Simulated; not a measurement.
Reactions of CH3F3OTi, SMILES `C[O][Ti]([F])([F])[F]`.

Calculated with an electronic-structure code (gas phase, PBE0-D4/def2-TZVP geometries, no zero-point term in ΔE). CCSD(T)/CBS adds triple-zeta CCSD(T) − MP2 to the extrapolated MP2 energy (def2 sets, frozen cores). This one scheme is used for every species. DFT in def2-TZVPP. def2 core potentials past Kr. For Br, Se, Sn, Ti outer-core shells are correlated without core-valence functions, which leaves a few kJ/mol of doubt a bond. Scalar relativity is left out up to krypton. One conformer a species, not always the lowest.

| reaction | CCSD(T)/CBS(def2) (kcal/mol) |
| --- | --- |
| `C[O][Ti]([F])([F])[F]` + `[SiH3][SiH2][SeH]` → `[F][Ti]([F])([F])[SeH]` + `CO[SiH2][SiH3]` | 8.2 |
| `C[O][Ti]([F])([F])[F]` + `[Cl][SnH2][Br]` → `[F][Ti]([F])([F])[Cl]` + `C[O][SnH2][Br]` | 16.3 |
| `C[O][Ti]([F])([F])[F]` + H₂O → `C[O][Ti]([OH])([F])[F]` + H–F | 9.8 |
| `C[O][Ti]([F])([F])[F]` + `N=C=O` → `O=C=[N][Ti]([F])([F])[F]` + CH₃OH | 6.2 |
| `C[O][Ti]([F])([F])[F]` + `C[Si](C)(C)[O][Sn]([F])([F])[F]` → `C[Si](C)(C)[O][Ti]([F])([F])[F]` + `C[O][Sn]([F])([F])[F]` | ? |
| `C[O][Ti]([F])([F])[F]` + H₂Se → `C[O][Ti]([F])([F])[SeH]` + H–F | 13.2 |
| `C[O][Ti]([F])([F])[F]` + H₂Se → `[F][Ti]([F])([F])[SeH]` + CH₃OH | ? |

Problem. Fill in the missing values. (Estimate.)

Solution. The calculation gave: `C[O][Ti]([F])([F])[F]` + `C[Si](C)(C)[O][Sn]([F])([F])[F]` → `C[Si](C)(C)[O][Ti]([F])([F])[F]` + `C[O][Sn]([F])([F])[F]`: +1.7 kcal/mol; `C[O][Ti]([F])([F])[F]` + H₂Se → `[F][Ti]([F])([F])[SeH]` + CH₃OH: +12.3 kcal/mol.

Largest T1 diagnostic: 0.024, for `[F][Ti]([F])([F])[Cl]`.

Wall times of runs on species here (2 to 18 atoms): PBE0-D4/def2-TZVPP single point (18 runs), 0.15 to 6 s each on 2 to 4 threads, plus one NVIDIA H100 GPU for 4 of the runs; PBE0-D4/def2-TZVP vibrational analysis (14 runs), 0.8 s to 3 min each on 2 to 4 threads. They ran on various AMD EPYC and Arm Neoverse processors (where recorded). Some hosts and some GPUs were shared with other jobs. The program was a development build.
